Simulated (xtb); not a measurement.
Cl2OTa (SMILES [O]=[Ta+]([Cl])[Cl]), charge +1, singlet, at a GFN2-xTB geometry (such geometries of metal compounds can be far from the true shape) (the multiplicity is a formal guess), atoms displaced at random by about 0.06 Å a coordinate; GFN2-xTB run with xtb.

A correct input:

Here is a job for xtb.
```
$ xtb mol.xyz --gfn 2 --chrg 1 --uhf 0 --ohess --json

# file mol.xyz
4

Ta    -0.34079681     0.00270302     0.19880273
O     -1.03259149    -1.31560321    -0.63982930
Cl    -0.04006169     1.61158785    -1.25098203
Cl     1.77777430    -0.80592677     0.47014643
```

It converges to -14.73333 Eh.

Edit:
```diff
-$ xtb mol.xyz --gfn 2 --chrg 1 --uhf 0 --ohess --json
+$ xtb mol.xyz --gfn 2 --chrg 1 --uhf 0 --ohess --optimise --json
```

**Question.** Predict the outcome of the edited job.

**Answer.** An option is misspelt. The program ignores the option; the run is otherwise unchanged.

Edit:
```diff
-$ xtb mol.xyz --gfn 2 --chrg 1 --uhf 0 --ohess --json
+$ xtb mol.xyz --gfn 3 --chrg 1 --uhf 0 --ohess --json
```

**Question.** What happens when this is run?

**Answer.** --gfn 3 names no method. The program accepts it and gives the same energy as the correct input, -14.73333 Eh, so here the slip does no harm.

Edit:
```diff
-$ xtb mol.xyz --gfn 2 --chrg 1 --uhf 0 --ohess --json
+$ xtb mol.xyz --gfn 2 --chrg 1 --uhf 0 --ohess --iterations 3 --json
```

**Question.** What does the program do after this edit?

**Answer.** --iterations 3 is too few SCF cycles. The run doesn't converge: `-1- scf: Self consistent charge iterator did not converge`.
